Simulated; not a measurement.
`C#CC[SiH2]C` + `CNB(F)F` → `CN(C)B(F)F` + `C#CC[SiH3]`  (substitution at a C–Si bond)

Calculated with an electronic-structure code (gas phase, PBE0-D4/def2-TZVP geometries, no zero-point term in ΔE). CCSD(T)/CBS adds triple-zeta CCSD(T) − MP2 to the extrapolated MP2 energy (def2 sets, frozen cores). Functionals use def2-TZVPP. B3LYP here is the variant with VWN-RPA as its local correlation; programs differ in this. Each species was taken in one conformer, which may not be the lowest.

Question: Is it downhill or uphill in electronic energy at CCSD(T)/CBS, and by how much? (An estimate is asked.)

Answer: The calculation gave: Uphill: ΔE = +69.2 kJ/mol.

Question: What do these levels give: PBE-D4, r2SCAN, PBE0, B3LYP, MP2/def2-QZVPP, MP2/CBS(def2)? (Estimate.)

Answer: the program gave: PBE-D4 68.5, r2SCAN 71.5, PBE0 70.0, B3LYP 67.3, MP2/def2-QZVPP 71.5, MP2/CBS(def2) 72.8 kJ/mol.

Largest T1 diagnostic among the species: 0.012.

Wall-clock times of runs on species here: PBE0-D4/def2-TZVP vibrational analysis (3 runs), 1.9 to 3.2 min each. They ran on 2 to 4 threads of AMD EPYC 9R14 or Arm Neoverse V1 (where recorded). Some shared hosts; development build.
